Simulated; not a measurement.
Ionisation ladder of rhodium, from Rh22+ to Rh43+. Each ion is in the ground configuration listed by NIST, and IE = E(next ion) - E(this ion). All-electron calculation, scalar-relativistic Kohn-Sham, exchange-only LDA, spin-polarised, spherical densities, point nucleus; open shells are filled with parallel spins first (spin-orbit coupling, left out, can overturn this in heavy ions). Program: a radial shooting solver on a logarithmic mesh with Libxc functionals.

| species | configuration | IE, Delta-SCF (eV) | -e(HOMO) (eV) | HOMO | <r> HOMO (bohr) | IE, NIST (eV) | kind | error (eV) |
|---|---|---|---|---|---|---|---|---|
| Rh22+ | [Ar] 3d5 | 1063.7 | 1030.8 | 3d up | 0.330 | 1061 | theory | +2.7 |
| Rh23+ | [Ar] 3d4 | 1130.9 | 1097.3 | 3d up | 0.325 | 1131 | theory | -0.1 |
| Rh24+ | [Ar] 3d3 | 1199.3 | 1165.1 | 3d up | 0.321 | 1202 | theory | -2.7 |
| Rh25+ | [Ar] 3d2 | 1268.9 | 1234.2 | 3d up | 0.316 | 1274 | theory | -5.1 |
| Rh26+ | [Ar] 3d1 | 1339.6 | 1304.4 | 3d up | 0.312 | 1344 | theory | -4.4 |
| Rh27+ | [Ar] | 1553.5 | 1522.0 | 3p | 0.345 | 1544 | semi-emp. | +9.5 |
| Rh28+ | [Ne] 3s2 3p5 | 1617.2 | 1585.8 | 3p down | 0.342 | 1605 | semi-emp. | +12.3 |
| Rh29+ | [Ne] 3s2 3p4 | 1680.3 | 1649.4 | 3p down | 0.339 | 1678 | semi-emp. | +2.7 |
| Rh30+ | [Ne] 3s2 3p3 | 1764.3 | 1731.5 | 3p up | 0.335 | 1763 | semi-emp. | +1.3 |
| Rh31+ | [Ne] 3s2 3p2 | 1830.9 | 1798.1 | 3p up | 0.333 | 1851 | semi-emp. | -20.1 |
| Rh32+ | [Ne] 3s2 3p1 | 1896.8 | 1864.4 | 3p up | 0.330 | 1903 | semi-emp. | -6.2 |
| Rh33+ | [Ne] 3s2 | 2059.1 | 2030.9 | 3s | 0.339 | 2063 | semi-emp. | -3.9 |
| Rh34+ | [Ne] 3s1 | 2131.3 | 2102.7 | 3s up | 0.336 | 2129.2 | semi-emp. | +2.1 |
| Rh35+ | [Ne] | 5057.8 | 4967.5 | 2p | 0.121 | 5018 | semi-emp. | +39.8 |
| Rh36+ | [He] 2s2 2p5 | 5240.6 | 5150.6 | 2p down | 0.120 | 5203 | semi-emp. | +37.6 |
| Rh37+ | [He] 2s2 2p4 | 5420.7 | 5332.7 | 2p down | 0.119 | 5406 | semi-emp. | +14.7 |
| Rh38+ | [He] 2s2 2p3 | 5669.3 | 5574.2 | 2p up | 0.117 | 5600 | semi-emp. | +69.3 |
| Rh39+ | [He] 2s2 2p2 | 5861.3 | 5766.6 | 2p up | 0.116 | 5940 | semi-emp. | -78.7 |
| Rh40+ | [He] 2s2 2p1 | 6050.3 | 5957.6 | 2p up | 0.115 | 6161 | semi-emp. | -110.7 |
| Rh41+ | [He] 2s2 | 6436.7 | 6367.7 | 2s | 0.133 | 6444 | semi-emp. | -7.3 |
| Rh42+ | [He] 2s1 | 6622.4 | 6552.4 | 2s up | 0.132 | 6623.3 | theory | -0.8 |
| Rh43+ | [He] | 27488 | 27207 | 1s | 0.0324 | 27487.0 | theory | +0.6 |

Reference values: NIST Atomic Spectra Database (exp. = measured, semi-emp. = semi-empirical, theory = theoretical value adopted there). Errors are taken from the NIST values before rounding. The ionisation energy per charge of the ion left behind rises most, in proportion, at Rh43+ ([He]), from 154.01 to 624.72 eV. Against the entries that are not theoretical the mean signed error is 0.0 % and the largest -1.8 %. Open shells are spherical and high-spin; term and fine-structure splittings are not resolved. Nuclear size, the Breit interaction and QED, all absent here, shift the 1s and 2s values of heavy ions.

Run times: 23 timed runs behind this took 0.03 to 0.14 s of wall time each (median 0.1 s), on one thread (processor not recorded).
